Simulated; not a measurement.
Ta+, configuration [Xe] 4f14 5d3 6p1 (not the ground configuration).

Method: scalar-relativistic Kohn-Sham, BLYP, spin-unpolarised, spherical densities, finite nucleus; Fermi nuclear charge, rms radius 5.3507 fm; computed with a radial shooting solver on a logarithmic mesh with Libxc functionals.

Energy parts (eV):
total: -424571.69
kinetic: 466343.63
electron-nucleus: -1047791.83
Hartree: 165468.33
exchange-correlation: -8591.82

Orbitals (lengths in bohr, moments of r in powers of bohr):
orbital,occ.,eigenvalue (eV),<r^4>
1s,2,-67362.30,6.206e-07
2s,2,-11581.41,0.00009385
2p,6,-10153.08,0.00007324
3s,2,-2659.466,0.003465
3p,6,-2234.475,0.003713
3d,10,-1737.790,0.002875
4s,2,-548.7354,0.08204
4p,6,-409.2731,0.1094
4d,10,-230.5934,0.1633
5s,2,-81.4783,2.744
5p,6,-47.8900,5.596
4f,14,-33.1579,0.6861
5d,3,-11.6048,50.16
6p,1,-7.2883,492.3

The highest occupied level is 6p at -7.288 eV. The density falls to 0.001 e/bohr^3 at r = 4.68 bohr. The electron density at the nucleus is 1.395e+06 e/bohr^3 (large components only).

Run on one thread of a shared host, so times are rough (Intel(R) Xeon(R) Platinum 8375C CPU @ 2.90GHz): 0.17 s of CPU time, 0.18 s wall, 17 iterations on 2360 mesh points.
